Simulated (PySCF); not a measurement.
# Polarisability and C₆ of Fr⁺ (francium, charge +1)

[Rn], closed-shell 1S. All numbers are calculated (PySCF 2.14, scalar relativity by spin-free X2C-1e, in ANO-RCC-VTZP). Coupled (time-dependent) response in atomic units; α is the mean over directions. The basis has no added diffuse functions, which lowers α and C₆.

| method | mean α (bohr³) | C₆ (like pair) | S(−4) |
| --- | --- | --- | --- |
| UHF | 16.64 | 161.9 | 36.65 |
| PBE | 17.45 | 169.7 | 43.73 |

S(−4) is the Cauchy moment in α(ω) = α(0) + S(−4) ω² + …

α(iu) at UHF:

```json
{"u (hartree)": "0", "α(iu) (bohr³)": "16.64"}
{"u (hartree)": "0.0500", "α(iu) (bohr³)": "16.55"}
{"u (hartree)": "0.100", "α(iu) (bohr³)": "16.28"}
{"u (hartree)": "0.200", "α(iu) (bohr³)": "15.33"}
{"u (hartree)": "0.300", "α(iu) (bohr³)": "14.02"}
{"u (hartree)": "0.500", "α(iu) (bohr³)": "11.24"}
{"u (hartree)": "0.750", "α(iu) (bohr³)": "8.388"}
{"u (hartree)": "1.00", "α(iu) (bohr³)": "6.372"}
{"u (hartree)": "1.50", "α(iu) (bohr³)": "3.988"}
{"u (hartree)": "2.00", "α(iu) (bohr³)": "2.741"}
{"u (hartree)": "3.00", "α(iu) (bohr³)": "1.552"}
{"u (hartree)": "5.00", "α(iu) (bohr³)": "0.7093"}
```

For an ion, C₆ is the dispersion term alone; charge-induced terms of lower order in 1/R come first.

Spin-orbit coupling, which splits the p, d and f shells strongly at this Z, is absent.
